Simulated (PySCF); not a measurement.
Species: C₅H₈O₂.
SMILES with atom numbers: `[CH3:1][O:2][C:3](=[O:4])[CH:5]1[CH2:6][CH2:7]1` (hydrogens: H8, H9, H10 on C1; H11 on C5; H12, H13 on C6; H14, H15 on C7)

The same species was optimised twice, with GFN2-xTB and with PBE0-D3(BJ)/def2-SVP (PySCF), and the same property calculations (PySCF, gas phase) were run on both structures.

```csv
coordinate,GFN2-xTB,PBE0-D3(BJ)/def2-SVP,change
O2–C3 (Å),1.344,1.338,-0.006
C1–O2 (Å),1.421,1.416,-0.005
C3=O4 (Å),1.205,1.206,+0.001
C6–C7 (Å),1.485,1.484,-0.001
C3–C5 (Å),1.481,1.482,+0.001
C5–C6 (Å),1.509,1.510,+0.001
C5–C7 (Å),1.510,1.509,-0.001
O2–C3–C5 (°),110.9,111.7,+0.8
C3–C5–C6 (°),117.6,116.8,-0.8
C3–C5–C7 (°),117.6,116.9,-0.7
O4–C3–C5 (°),125.7,125.1,-0.6
C1–O2–C3 (°),115.9,115.7,-0.2
O2–C3–O4 (°),123.4,123.2,-0.2
C5–C7–C6 (°),60.5,60.6,+0.1
C6–C5–C7 (°),58.9,58.9,0.0
C1–O2–C3–O4 (°),0,0,0
O2–C3–C5–C6 (°),-146,-146,0
```

Rotational constants: A = 7280, B = 1631, C = 1500 MHz (GFN2-xTB) against A = 7309, B = 1637, C = 1507 MHz (PBE0-D3(BJ)/def2-SVP).

On the GFN2-xTB structure: HOMO (eV) -8.00 [PBE0/pcSseg-1]; LUMO (eV) 0.36 [PBE0/pcSseg-1]; dipole (D) 1.64 [PBE0/pcSseg-1]; GIAO shielding of C1 (ppm) 132.8 [PBE0/pcSseg-1]; GIAO shielding of O2 (ppm) 141.7 [PBE0/pcSseg-1]; GIAO shielding of C3 (ppm) 4.1 [PBE0/pcSseg-1]; GIAO shielding of O4 (ppm) -60.3 [PBE0/pcSseg-1]; GIAO shielding of C5 (ppm) 171.4 [PBE0/pcSseg-1]; GIAO shielding of C6/C7 (mean) (ppm) 175.9 [PBE0/pcSseg-1].

Problem. What do these properties become on the PBE0-D3(BJ)/def2-SVP structure?

Solution. 
```json
{"property": "HOMO (eV)", "level": "PBE0/pcSseg-1", "on GFN2-xTB": "-8.00", "on PBE0-D3(BJ)/def2-SVP": "-8.01", "change": "-0.01"}
{"property": "LUMO (eV)", "level": "PBE0/pcSseg-1", "on GFN2-xTB": "0.36", "on PBE0-D3(BJ)/def2-SVP": "0.37", "change": "+0.01"}
{"property": "dipole (D)", "level": "PBE0/pcSseg-1", "on GFN2-xTB": "1.64", "on PBE0-D3(BJ)/def2-SVP": "1.64", "change": "0.00"}
{"property": "energy, GFN2-xTB geometry as zero (kcal/mol)", "level": "PBE0/pcSseg-1", "on GFN2-xTB": "0.0", "on PBE0-D3(BJ)/def2-SVP": "-0.1", "change": "-0.1"}
{"property": "GIAO shielding of C1 (ppm)", "level": "PBE0/pcSseg-1", "on GFN2-xTB": "132.8", "on PBE0-D3(BJ)/def2-SVP": "132.1", "change": "-0.7"}
{"property": "GIAO shielding of O2 (ppm)", "level": "PBE0/pcSseg-1", "on GFN2-xTB": "141.7", "on PBE0-D3(BJ)/def2-SVP": "143.1", "change": "+1.4"}
{"property": "GIAO shielding of C3 (ppm)", "level": "PBE0/pcSseg-1", "on GFN2-xTB": "4.1", "on PBE0-D3(BJ)/def2-SVP": "4.0", "change": "-0.1"}
{"property": "GIAO shielding of O4 (ppm)", "level": "PBE0/pcSseg-1", "on GFN2-xTB": "-60.3", "on PBE0-D3(BJ)/def2-SVP": "-59.3", "change": "+1.0"}
{"property": "GIAO shielding of C5 (ppm)", "level": "PBE0/pcSseg-1", "on GFN2-xTB": "171.4", "on PBE0-D3(BJ)/def2-SVP": "170.9", "change": "-0.5"}
{"property": "GIAO shielding of C6/C7 (mean) (ppm)", "level": "PBE0/pcSseg-1", "on GFN2-xTB": "175.9", "on PBE0-D3(BJ)/def2-SVP": "173.6", "change": "-2.3"}
```

The heavy atoms differ by 0.016 Å rms after alignment. Among bonds between heavy atoms C1–O2 and O2–C3 change most and about equally (-0.006 to -0.005 Å). Changes are differences of the printed values. Neither structure is proved a minimum here.

Conformer computed: `[CH3:1][O:2][C:3](=[O:4])[CH:5]1[CH2:6][CH2:7]1`: C1–O2–C3–O4 0°, O2–C3–C5–C6 -146°.

Wall time of the runs with 15 atoms in the input: PBE0/pcSseg-1 NMR shielding (2 runs), 14 to 16 s each; PBE0-D3(BJ)/def2-SVP geometry optimisation, 69 s. They ran on one thread (processor not recorded). This isn't a like-for-like benchmark.
